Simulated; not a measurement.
`C[SiH2][AlH][S][AlH2]` → `[AlH2][S][AlH][SiH3]` + `[CH2]` (triplet) at 700 K and 1 bar (formal loss of a carbene).

Program: an electronic-structure code. Geometries: PBE0-D4/def2-TZVP. ΔE: electronic, gas phase. CBS: MP2 limit from def2 TZ/QZ plus the TZ coupled-cluster correction, frozen cores. This one scheme is used for every species. Triplets are unrestricted, without spin–orbit coupling. One conformer a species, not always the lowest. Close contacts that the SMILES don't draw, and that count in the energies: H···Al 2.01 Å in `[AlH2][S][AlH][SiH3]`.

```tsv
species	CCSD(T)/CBS energy (Eh)	H − E (kJ/mol)	S (J/(mol·K))
`C[SiH2][AlH][S][AlH2]`	-1213.82345	310.8	593.5
`[AlH2][S][AlH][SiH3]`	-1174.55075	214.8	501.6
`[CH2]` (triplet)	-39.09499	70.4	226.8
```

H − E and S are ideal-gas, rigid-rotor, harmonic terms from PBE0-D4/def2-TZVP, for one conformer and one mirror image of each species, with the whole ground term of open shells counted as degenerate. 1 Eh = 2625.50 kJ/mol, R = 8.31446 J/(mol·K).

**Question.** By hand: ΔE, ΔH, ΔS and ΔG.

**Answer.** ΔE = (-1174.55075) + (-39.09499) − (-1213.82345) = 0.17771 Eh = 466.6 kJ/mol. Δ(H − E) = 214.8 + 70.4 − 310.8 = -25.6, so ΔH = 441.0 kJ/mol. ΔS = 501.6 + 226.8 − 593.5 = 134.9 J/(mol·K). ΔG = 441.0 − 700 × (134.9)/1000 = 346.6 kJ/mol.

**Question.** By hand: the equilibrium constant, and the temperature at which ΔG would vanish if ΔH and ΔS stayed fixed.

**Answer.** log₁₀ K = −ΔG/(RT ln 10) = -25.9. ΔG = 0 at ΔH/ΔS = 3269 K, far beyond where these terms or the molecules hold.

The number of gas molecules changes by +1, which sets the sign of ΔS. A doubt of 5 kJ/mol in ΔE shifts log₁₀ K by 0.4 here. Other conformers and mirror images would add mixing entropy, several J/(mol·K) or more a flexible species. Modes under 60 cm⁻¹, often nearly free rotors, make the harmonic entropy too high. A triplet takes part, so the spin changes. These are equilibria of isolated gas molecules and say nothing of rates. Largest T1 diagnostic: 0.013 (customary marks: 0.02 for closed shells, 0.045 for open ones).

Wall-clock times of runs on species here (3 to 13 atoms): PBE0-D4/def2-TZVP relaxation (3 runs), 2.4 s to 2.5 min each; PBE0-D4/def2-TZVP vibrational analysis (3 runs), 1.9 s to 4.6 min each. They ran on 2 to 4 threads of AMD EPYC 7R13 or Arm Neoverse V1. The hosts were shared with other jobs. The program was a development build.
